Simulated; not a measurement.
Reactions of `CSB[SiH2]O`.

Computed with an electronic-structure code on PBE0-D4/def2-TZVP structures; ΔE is electronic, products minus reactants. CBS: MP2 limit from def2 TZ/QZ plus the TZ coupled-cluster correction, frozen cores. This one scheme is used for every species, atoms too. For atomizations the MP2-based limit and the directly extrapolated one differ by several kJ/mol either way, and by 10 to 25 for some Ge, Se and Sn compounds, so smaller differences from it don't rank the levels. DFT in def2-TZVPP. Open shells (•) are unrestricted, without spin–orbit coupling. Spin–orbit coupling would lower the free atoms: a little for B, C, O, S, Si. Elements past krypton have def2 core potentials. For Ge, Te outer-core shells are correlated without core-valence functions, so the limit isn't a true one: a few kJ/mol of doubt a bond, and 10 to 20 or more in all where bonds break to atoms. Scalar relativity is left out up to krypton. One conformer a species, not always the lowest.

| reaction | CCSD(T)/CBS(def2) (kJ/mol) |
| --- | --- |
| `CSB[SiH2]O` + `CN([SiH3])[SiH2]O` → `CSB[SiH3]` + `CN([SiH2]O)[SiH2]O` | -25 |
| `CSB[SiH2]O` + `[F][GeH]([F])[GeH3]` → `O[SiH2][BH][GeH3]` + `C[S][GeH]([F])[F]` | 94 |
| `CSB[SiH2]O` → B• + C• + 7 H• + O• + S• + Si• | ? |
| `CSB[SiH2]O` + HCl → `CSBCl` + `O[SiH3]` | -91 |
| `CSB[SiH2]O` + H₂ → `B[SiH2]O` + CH₃SH | ? |
| `CSB[SiH2]O` + `[GeH3][CH2][TeH]` → `CSB[TeH]` + `O[SiH2][CH2][GeH3]` | -119 |
| `CSB[SiH2]O` → `OBCS[SiH3]` | -26 |
| `CSB[SiH2]O` + GeH₄ → `O[SiH2][BH][GeH3]` + CH₃SH | ? |
| `CSB[SiH2]O` + `CB(F)[SiH3]` → `CB[SiH2]O` + `CSB(F)[SiH3]` | 37 |
| `CSB[SiH2]O` + `CCN[SiH3]` → `O[SiH2]N[SiH3]` + `CCBSC` | -160 |

Problem. Fill in the missing values. (An estimate is asked.)

Solution. The calculation gave: `CSB[SiH2]O` → B• + C• + 7 H• + O• + S• + Si•: +4247.6 kJ/mol; `CSB[SiH2]O` + H₂ → `B[SiH2]O` + CH₃SH: +103.8 kJ/mol; `CSB[SiH2]O` + GeH₄ → `O[SiH2][BH][GeH3]` + CH₃SH: +117.7 kJ/mol.

Largest T1 diagnostic: 0.015, for `CSB[SiH3]`.

Wall-clock times of runs on species here (2 to 15 atoms): PBE0-D4/def2-TZVPP single point (24 runs), 0.05 to 10 s each on 2 to 4 threads, plus one NVIDIA H100 GPU for 2 of the runs; PBE0-D4/def2-TZVP vibrational analysis (18 runs), 0.15 s to 5.4 min each on 2 to 4 threads, plus one NVIDIA H100 GPU for one of the runs. They ran on various AMD EPYC, Arm Neoverse and Intel Xeon processors (where recorded). Some hosts and some GPUs were shared, so the times are rough. The program was a development build.
